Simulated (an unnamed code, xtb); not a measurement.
One start relaxed at several levels (xtb for GFN2-xTB, else the unnamed code in def2-TZVP with def2 ECPs; the unnamed code runs unrestricted): AlI2, start shape: bent 150.

```xyz
3

Al    -0.1398    -0.2963    -0.3119
I     -0.0638     2.0114    -1.5543
I      0.2036    -1.7151     1.8662
```
Charge 0, spin multiplicity 2.

Bonds are judged by distance (1.2 times the sum of covalent radii, 1.32 for bridging hydrogen, 1.5 where pieces are held stiffly; atoms across a flat four-ring of two O, N, S or halogen bridges, and doubly bridged s-block atoms, are not joined).

The multiplicity alone is fixed; the levels may sit in different spatial states.

```csv
level,first stationary point,lowering from it (kcal/mol),final structure,point group,Al–I bonds (Å),lowest mode (cm⁻¹),"rough cost (core-s, shared machine)"
GFN2-xTB,minimum,0.0,"same bonds, linear",D∞h,2.590,36,-
PBE,minimum,0.0,"same bonds, bent, 121°",C2v,2.517,63,40
PBE0,minimum,0.0,?,C2v,?,68,70
```

Task: Estimate the withheld PBE0 entries.

Result: 
- PBE0, final structure: same bonds, bent, 120°
- PBE0, Al–I bonds (Å): 2.493

Spin–orbit coupling is left out, which matters for heavy atoms.
GFN2-xTB: This xTB method has no spin polarisation; the multiplicity only sets the occupations.
PBE, PBE0: At the end point <S²> = 0.75.
